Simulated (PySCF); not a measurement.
Levels of Es⁸⁶⁺ from EOM-EA-GCCSD

Reference: closed-shell Es⁸⁷⁺, [Ne] 3s2; one electron is added. Calculated with PySCF 2.14, two-component X2C-1e with screened spin-orbit coupling, an even-tempered Gaussian basis (16 s from 14 bohr⁻², ratio 2.6; 15 p from 18 bohr⁻², ratio 2.6; 6 d from 18 bohr⁻², ratio 2.8; 4 f from 240 bohr⁻², ratio 2.8); frozen 1s2; the 48 highest virtual spinors dropped; of the others 50 kept and the rest restored at second order. No Breit or QED terms. Binding energies in eV.

```tsv
level	Koopmans	second order	EOM-CCSD
3p1/2	14043.2	14044.2	14043.2
3p3/2	12487.9	12490.6	12490.8
3d3/2	12160.2	12174.2	12136.8
3d5/2	11848.2	11845.6	11848.0
```

Electric-dipole lines between these computed levels:

```tsv
lower	upper	ΔE (eV)	vacuum wavelength (nm)
3p1/2	3d3/2	1906.3	0.6504
3p3/2	3d3/2	353.99	3.502
3p3/2	3d5/2	642.79	1.929
```

In EOM-CCSD the overlap with the one-orbital guess is low for 3d3/2 (weight 0.64). That can mean mixing with two-particle, one-hole states, where second order and EOM-CCSD lose accuracy, or only a rotation among the degenerate components of the shell; the terms of those configurations are not listed.

For comparison, the ionisation energy of Es⁸⁶⁺ is 14030 ± 240 eV (theoretical estimate listed by NIST; NIST Atomic Spectra Database, ionization energies).

Only part of the computed levels is shown.
